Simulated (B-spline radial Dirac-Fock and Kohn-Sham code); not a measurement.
## M5 emission of Ac⁷⁺

System: actinium as Ac⁷⁺ in the configuration [Xe] 4f14 5d10 6s2 6p2.

The run's input, task.json:

```json
{"items": [{
  "Z": 89,
  "q": 7,
  "cfg": [[1, 0, 2], [2, 0, 2], [2, 1, 6], [3, 0, 2], [3, 1, 6], [3, 2, 10], [4, 0, 2], [4, 1, 6], [4, 2, 10], [4, 3, 14], [5, 0, 2], [5, 1, 6], [5, 2, 10], [6, 0, 2], [6, 1, 2]],
  "A": 227,
  "rrms": 5.6697,
  "do": ["binding", "quiet", "decay"],
  "holes": ["K", "L1", "L2", "L3", "M1", "M2", "M3", "M4", "M5", "N1", "N2", "N3", "N4", "N5", "N6", "N7"]
}]}
```

Command: `python xray_run.py task.json out`

The computed values come from a radial finite-basis atomic code: independent-particle rates on relativistic LDA orbitals of the hole state (multipoles up to L = 3, Coulomb Auger matrix elements, transition energies from Dirac-Fock).

```
       line  multipole  energy (eV)  width (meV)  share (%)
Mζ1 (M5-N3)         E1       2292.0         3.77       2.83
Mα2 (M5-N6)         E1       2905.2         6.23       4.69
Mα1 (M5-N7)         E1       2913.8          122       91.8
      M5-O3         E1       3048.3        0.845      0.636
      M5-P3         E1       3220.4       0.0652     0.0490
```

The listed lines hold 100.0 % of the radiative rate. The radiative width is 0.133 eV in the length form and 0.133 eV in the velocity form; the two differ because the transition energies are not eigenvalue differences of the potential that gave the orbitals.
